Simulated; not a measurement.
Reaction (substitution at a C–S bond): `CS[SiH](O)S` + `OB(F)Br` → `COB(F)Br` + `O[SiH](S)S`

Gas-phase electronic energies from the program, PBE0-D4/def2-TZVP geometries. CBS: MP2 limit from def2 TZ/QZ plus the TZ coupled-cluster correction, frozen cores. Functionals use def2-TZVPP. B3LYP here is the variant with VWN-RPA as its local correlation; programs differ in this. For Br outer-core shells are correlated without core-valence functions, which leaves a few kJ/mol of doubt a bond. Scalar relativity is left out up to krypton. Each species was taken in one conformer, which may not be the lowest.

```json
{"level": "r2SCAN-D4", "ΔE (kcal/mol)": "10.1", "difference from CCSD(T)/CBS": "-0.1"}
{"level": "PBE0-D4", "ΔE (kcal/mol)": "10.4", "difference from CCSD(T)/CBS": "0.2"}
{"level": "ωB97X-V", "ΔE (kcal/mol)": "9.2", "difference from CCSD(T)/CBS": "-1.0"}
{"level": "ωB97M-V", "ΔE (kcal/mol)": "9.7", "difference from CCSD(T)/CBS": "-0.5"}
{"level": "B2PLYP", "ΔE (kcal/mol)": "9.3", "difference from CCSD(T)/CBS": "-0.9"}
{"level": "PBE", "ΔE (kcal/mol)": "10.0", "difference from CCSD(T)/CBS": "-0.2"}
{"level": "r2SCAN", "ΔE (kcal/mol)": "10.0", "difference from CCSD(T)/CBS": "-0.2"}
{"level": "PBE0", "ΔE (kcal/mol)": "10.1", "difference from CCSD(T)/CBS": "-0.1"}
{"level": "B3LYP", "ΔE (kcal/mol)": "8.5", "difference from CCSD(T)/CBS": "-1.7"}
{"level": "MP2/def2-TZVPP", "ΔE (kcal/mol)": "10.9", "difference from CCSD(T)/CBS": "0.7"}
{"level": "CCSD(T)/def2-TZVPP", "ΔE (kcal/mol)": "9.4", "difference from CCSD(T)/CBS": "-0.8"}
{"level": "HF/def2-QZVPP", "ΔE (kcal/mol)": "7.6", "difference from CCSD(T)/CBS": "-2.6"}
{"level": "SCS-MP2/def2-QZVPP", "ΔE (kcal/mol)": "10.2", "difference from CCSD(T)/CBS": "0.0"}
{"level": "HF/CBS(def2)", "ΔE (kcal/mol)": "7.6", "difference from CCSD(T)/CBS": "-2.6"}
{"level": "MP2/CBS(def2)", "ΔE (kcal/mol)": "11.6", "difference from CCSD(T)/CBS": "1.4"}
{"level": "CCSD/CBS(def2)", "ΔE (kcal/mol)": "9.8", "difference from CCSD(T)/CBS": "-0.4"}
{"level": "CCSD(T)/CBS", "ΔE (kcal/mol)": "10.2", "difference from CCSD(T)/CBS": "0"}
```

Largest T1 diagnostic among the species: 0.012.

In def2-TZVPP, CCSD(T) changes the Hartree–Fock value by +1.8 kcal/mol (the triples alone add +0.4 kcal/mol) and MP2 changes it by +3.3 kcal/mol.

CCSD(T)/CBS has its own doubt, a few kJ/mol and more with outer-core shells, so smaller differences from it don't rank the levels.

Wall-clock times of runs on species here (5 to 11 atoms): PBE0-D4/def2-TZVPP single point (4 runs), 1.1 to 4.1 s each; B97M-V/def2-TZVPP single point (3 runs), 2.8 to 9.5 s each; wB97X-V/def2-TZVPP single point (4 runs), 2.8 to 9.5 s each; MP2/def2-QZVPP single point (4 runs), 6.5 to 25 s each; PBE0-D4/def2-TZVP relaxation (4 runs), 11 to 51 s each; PBE0-D4/def2-TZVP vibrational analysis (3 runs), 33 s to 1.8 min each. They ran on 2 to 4 threads of Arm Neoverse V1 or Arm Neoverse V2 (where recorded). Some hosts were shared, and the program was a development build.
